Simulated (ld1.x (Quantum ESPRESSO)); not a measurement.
# zinc (Zn): excitation energies, all-electron against TM semilocal

* Element: Zn (Z = 30)
* Generator: ld1.x (Quantum ESPRESSO) 7.5
* Type: norm-conserving Troullier–Martins (semilocal form)
* Functional: LDA (PZ)
* Relativity: scalar-relativistic
* Frozen core: [Ne]
* Valence charge: 20
* Reference configuration: 3s2 3p6 3d10 4s1 4p0 (charge +1)
* Partial waves: 3s (bound): rc 0.90 bohr; 3d (bound): rc 0.60 bohr; 3p (bound): rc 0.90 bohr
* Local potential: the p channel
* Core correction: a·sin(br)/r model core inside 0.55 bohr

Occupied shells without a wave of their own: 4s. They enter only through the test configuration that unscreens the potential, and ld1.x also counts them in the model core charge.

Energies are relative to the spin-unpolarised reference configuration 3s2 3p6 3d10 4s1 4p0; without spin polarisation the order of configurations can differ from experiment. Spin-polarised rows fill each open shell by Hund’s rule, majority spin first.

ld1.x takes every shell without a wave as core, so the model core holds the 4s electrons as well and exchange and correlation see them twice. This cancels in the reference configuration, but the file is broken for other ones, and its errors say nothing about a proper core correction.

| valence configuration | charge | ΔE all-electron (eV) | error AE − PS (meV) |
| --- | --- | --- | --- |
| 3s2 3p6 3d10 4s2 4p0 | 0 | -10.190 | +220 |
| 3s2 3p6 3d10 4s0 4p0 | +2 | 18.769 | -736 |
| 3s2 3p6 3d9 4s0 4p0 | +3 | 59.659 | -1200 |
| 3s2 3p6 3d10 4s0 4p2 | 0 | 0.564 | -547 |
| 3s2 3p6 3d9 4s2 4p1 | 0 | 2.165 | +313 |
| 3s2 3p6 3d10 4s0 4p1 | +1 | 6.424 | -455 |
| 3s2 3p6 3d8 4s0 4p0 | +4 | 121.807 | -1705 |
| 3s2 3p6 3d10 4s1 4p0 (spin-polarised) | +1 | -0.248 | -52 |
| 3s2 3p6 3d9 4s0 4p0 (spin-polarised) | +3 | 59.387 | -1171 |

Levels in the configuration 3s2 3p6 3d9 4s0 4p0:

| level | all-electron (eV) | pseudo (eV) |
| --- | --- | --- |
| 3s | -170.527 | -171.038 |
| 3p | -124.984 | -125.478 |
| 3d | -51.064 | -51.552 |

The potential misses its own reference levels by up to 0.4 eV.

Run time: the calculation behind this took 1.4 s on one thread (processor not recorded).
